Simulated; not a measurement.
C IV, configuration [He] 2s1. Calculated with a radial shooting solver on a logarithmic mesh with Libxc functionals: non-relativistic Kohn-Sham, LDA (Slater exchange, Perdew-Wang correlation), spin-unpolarised, spherical densities, point nucleus; without spin polarisation the odd electron is poorly described.

Local quantities along the radius. ELF = 1/(1 + alpha^2) is the electron localisation function; alpha = (tau - tau_W)/tau_unif compares the Pauli kinetic energy density with that of the uniform gas.

r (bohr),ELF,alpha
0.01465,1.000,3.027e-06
0.01652,1.000,3.950e-06
0.01848,1.000,5.079e-06
0.02067,1.000,6.552e-06
0.02312,1.000,8.483e-06
0.02586,1.000,0.00001103
0.02892,1.000,0.00001440
0.03235,1.000,0.00001890
0.03618,1.000,0.00002496
0.04047,1.000,0.00003316
0.04527,1.000,0.00004436
0.05104,1.000,0.00006114
0.05709,1.000,0.00008325
0.06386,1.000,0.0001145
0.07142,1.000,0.0001592
0.07989,1.000,0.0002242
0.08936,1.000,0.0003202
0.09995,1.000,0.0004643
0.1118,1.000,0.0006852
0.125,1.000,0.001031
0.1399,1.000,0.001585
0.1564,1.000,0.002497
0.1764,1.000,0.004187
0.1973,1.000,0.007001
0.2207,1.000,0.01211
0.2468,1.000,0.02177
0.2761,0.998,0.04079
0.3088,0.994,0.08000
0.3454,0.974,0.1645
0.3863,0.889,0.3537
0.4321,0.619,0.7843
0.4833,0.251,1.726
0.5449,0.071,3.626
0.6095,0.030,5.668
0.6817,0.027,6.008
0.7625,0.054,4.172
0.8529,0.183,2.112
0.954,0.553,0.8989
1.067,0.888,0.3543
1.193,0.982,0.1352
1.335,0.997,0.05066
1.493,1.000,0.01861
1.67,1.000,0.006661
1.883,1.000,0.002128
2.106,1.000,0.0006991
2.356,1.000,0.0002167
2.635,1.000,0.00006261
2.947,1.000,0.00001664
3.297,1.000,4.014e-06
3.687,1.000,8.642e-07
4.124,1.000,1.633e-07

On this mesh the ELF has minima near r = 0.68 bohr, which separate the shells.

The run behind this took 0.03 s on one thread (processor not recorded).
